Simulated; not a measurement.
Reactions of `SB[O][AlH][Cl]`.

Isolated molecules relaxed with PBE0-D4/def2-TZVP; ΔE leaves out vibrations. CCSD(T)/CBS is the MP2 limit (def2-TZVPP, def2-QZVPP) plus CCSD(T) − MP2 in def2-TZVPP, frozen cores. This one scheme is used for every species, atoms too. No spin–orbit coupling; open shells (•) take unrestricted orbitals. Spin–orbit coupling would lower the free atoms: a little for Al, B, Cl, O, S. Each species was taken in one conformer, which may not be the lowest.

Order these by ΔE at CCSD(T)/CBS, lowest first. (Estimate.)
A. `SB[O][AlH][Cl]` → `[BH]S`• + `[O][AlH][Cl]`•
B. `SB[O][AlH][Cl]` + CH₃NH₂ → `CNBS` + `[OH][AlH][Cl]`
C. `SB[O][AlH][Cl]` → Al• + B• + Cl• + 3 H• + O• + S•
D. `SB[O][AlH][Cl]` + `O[SiH2]F` → `F[SiH2]OBS` + `[OH][AlH][Cl]`
E. `SB[O][AlH][Cl]` + `[SiH3]N[SiH3]` → `[SiH3][N]([SiH3])[AlH][Cl]` + `OBS`
F. `SB[O][AlH][Cl]` + H₂S → `SBS` + `[OH][AlH][Cl]`
G. `SB[O][AlH][Cl]` + `CC(C)S` → `SBS` + `CC(C)[O][AlH][Cl]`
H. `SB[O][AlH][Cl]` + HCl → `[Cl][AlH][Cl]` + `OBS`

H (-17.7 kJ/mol), B (-1.3 kJ/mol), D (+6.7 kJ/mol), E (+36.1 kJ/mol), F (+46.3 kJ/mol), G (+75.0 kJ/mol), A (+651.3 kJ/mol), C (+2894.8 kJ/mol).

Largest T1 diagnostic: 0.018, for Al•.

Wall times of runs on species here: PBE0-D4/def2-TZVP vibrational analysis (16 runs), 1.5 s to 3.2 min each. They ran on 2 to 4 threads of various AMD EPYC and Arm Neoverse processors (where recorded), plus one NVIDIA H100 GPU for 2 of the runs. Some shared hosts and GPUs; development build.
